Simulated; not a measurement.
**Molecular dynamics of BBrFH$_{3}$**

The input (input.yaml):

```yaml
crystal:
  periodic: [false, false, false]
  atoms:
    - { symbol: B, position_ang: [0.010316, -0.184741, 0.03098] }
    - { symbol: F, position_ang: [0.006032, 0.149715, 1.533895] }
    - { symbol: H, position_ang: [1.064457, 0.086235, -0.465189] }
    - { symbol: H, position_ang: [-1.062514, 0.017194, -0.457343] }
    - { symbol: Br, position_ang: [0.081879, -2.330669, 0.598437] }
    - { symbol: H, position_ang: [0.04453, -1.020934, 1.68152] }
basis:
  gaussian: { orbitals: def2-SVP }
hamiltonian:
  xc: b3lyp
  dispersion: d4
md:
  timestep: 0.5
  n_steps: 200
  ensemble: nve
  temperature: 300.0
  initial_velocities: maxwell_boltzmann
  seed: 6011
```

Run as:

```bash
$ dft run input.yaml --threads 1 --pin off --max-ram 2048MiB --backend cpu --events-out ev --progress --plain --runs-dir out
```

It starts at the highest image of a converged band, a first-order saddle point between two minima.

Output, in part (step lines, the closing report, with atoms numbered from 0):

```
md step     0: t =     0.00 fs  T =   300.0 K  F+E_penalty+E_count = -73478.27504406 eV  E_kin = 0.155112 eV  conserved = -73478.11993206 eV  (24 SCF iters)
[... lines left out ...]
Total energy: -73478.43466412 eV, -2700.2826684347 hartree
Atom 0 at     0.010760    -0.650744    -0.264145 Å, force    -0.029939     0.416461    -0.185900 eV/Å
Atom 1 at    -0.005630     0.575969     1.933855 Å, force     0.034341    -0.902489     0.001874 eV/Å
Atom 2 at     1.089236    -0.206347    -0.469204 Å, force     0.133439     0.346971    -0.238185 eV/Å
Atom 3 at    -1.049064    -0.208381    -0.608421 Å, force     0.090030    -0.044905     0.014728 eV/Å
Atom 4 at     0.083909    -2.370816     0.540123 Å, force    -0.177546    -0.591421     0.355325 eV/Å
Atom 5 at     0.060447    -0.356699     2.085842 Å, force    -0.050324     0.775383     0.052158 eV/Å
Dipole moment:     0.014685    -0.210364     0.023952 e Å
```

The steps, from the saved trajectory:

```csv
time (fs),T (K),potential energy less start (eV),conserved less start (meV/atom)
0,300,0.000,0.00
3,197,0.054,0.02
6,69,0.120,0.07
9,134,0.086,0.02
12,177,0.064,0.02
15,170,0.067,0.04
18,221,0.041,0.02
21,218,0.042,-0.02
24,150,0.078,0.10
27,364,-0.033,-0.06
30,317,-0.009,0.07
33,482,-0.095,-0.09
36,377,-0.039,0.19
39,574,-0.142,-0.07
42,602,-0.156,0.02
45,548,-0.128,0.11
48,557,-0.134,-0.20
51,332,-0.016,0.08
54,306,-0.002,0.15
57,492,-0.100,-0.20
60,472,-0.089,0.00
63,412,-0.056,0.26
66,590,-0.151,-0.11
69,639,-0.176,-0.10
72,521,-0.113,0.24
75,467,-0.086,0.01
78,413,-0.059,-0.19
81,267,0.018,0.14
84,341,-0.021,0.09
87,547,-0.129,-0.30
90,451,-0.079,-0.07
93,362,-0.031,0.15
96,566,-0.140,-0.34
99,572,-0.142,-0.27
```

All steps were run. The conserved energy stayed within 0.37 meV per atom of its start (net change -0.28 meV per atom), so the integration is sound. The kinetic energy rose, since the run started high on the potential surface and went downhill. It ends in pieces (BBrH2 + FH), so much of that is their flight and rotation, not heat. A run of 0.1 ps of so small a system gives no equilibrium averages. The orbitals stay closed-shell, which can raise the energy where a bond breaks towards radicals; this wasn't checked here.

Between its relaxed ends the band would form B1–Br5, F2–H6 and break B1–F2, Br5–H6. These pairs go: B1–Br5 2.22 → 1.90 Å, F2–H6 1.18 → 0.95 Å, B1–F2 1.54 → 2.52 Å, Br5–H6 1.70 → 2.54 Å. In the last frame they stand as after the step (other bonds may differ from the relaxed reactants and products). It ends as BBrH2 + FH. Pairs count as bonded within 1.25 times the sum of covalent radii (0.12 Å more for H–H).

Last frame:

```xyz
6
Properties=species:S:1:pos:R:3
B 0.011 -0.651 -0.264
F -0.006 0.576 1.934
H 1.089 -0.206 -0.469
H -1.049 -0.208 -0.608
Br 0.084 -2.371 0.540
H 0.060 -0.357 2.086
```

The run took 3 min on 1 thread of AMD EPYC 9R45 96-Core Processor (Zen 5), on a shared host, peak memory 0.19 GiB.
